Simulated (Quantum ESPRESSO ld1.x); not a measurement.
Fm XLI, configuration [Kr] 4d10 4f14.

Calculated with ld1.x of Quantum ESPRESSO 7.5: Dirac Kohn-Sham, PBEsol, spin-unpolarised, spherical densities, point nucleus.

Energy parts (hartree):
part                     energy
total                 -34075.98
kinetic                44367.21
electron-nucleus      -87124.23
Hartree                 9177.82
exchange-correlation    -496.78

Orbitals (lengths in bohr, moments of r in powers of bohr):
orbital  occ.  eigenvalue (hartree)      <r>  small-component weight
1s1/2       2              -5290.86  0.01197                1.56e-01
2s1/2       2              -1062.75  0.04935                3.74e-02
2p1/2       2              -1028.83  0.03947                3.75e-02
2p3/2       4              -813.455  0.05086                3.05e-02
3s1/2       2              -312.343   0.1289                1.30e-02
3p1/2       2              -297.075   0.1205                1.30e-02
3p3/2       4              -246.112   0.1408                1.09e-02
3d3/2       4              -223.069   0.1207                1.08e-02
3d5/2       6              -213.260   0.1265                1.03e-02
4s1/2       2              -118.413   0.2755                5.00e-03
4p1/2       2              -111.373   0.2721                4.90e-03
4p3/2       4              -97.0865   0.3085                4.13e-03
4d3/2       4              -86.2476   0.3002                3.93e-03
4d5/2       6              -83.6543   0.3102                3.76e-03
4f5/2       6              -69.4797   0.2885                3.44e-03
4f7/2       8              -68.7308   0.2930                3.37e-03

The highest occupied level is 4f7/2 at -1870.3 eV. Summed over all electrons, <r^2> = 3.578 bohr^2, which gives a Langevin (diamagnetic) susceptibility term of -2.83 x 10^-6 cm^3/mol. For comparison, the ionisation energy in NIST's Atomic Spectra Database is 1770 eV (theoretical). In exact Kohn-Sham theory the highest level is minus the ionisation energy, but local and semilocal functionals leave it too shallow, through self-interaction and a potential that decays too fast; potentials with the right tail come closer. The density falls to 0.001 e/bohr^3 at r = 0.97 bohr.

The calculation behind this needed 0.66 s (wall time) on one thread (processor not recorded).
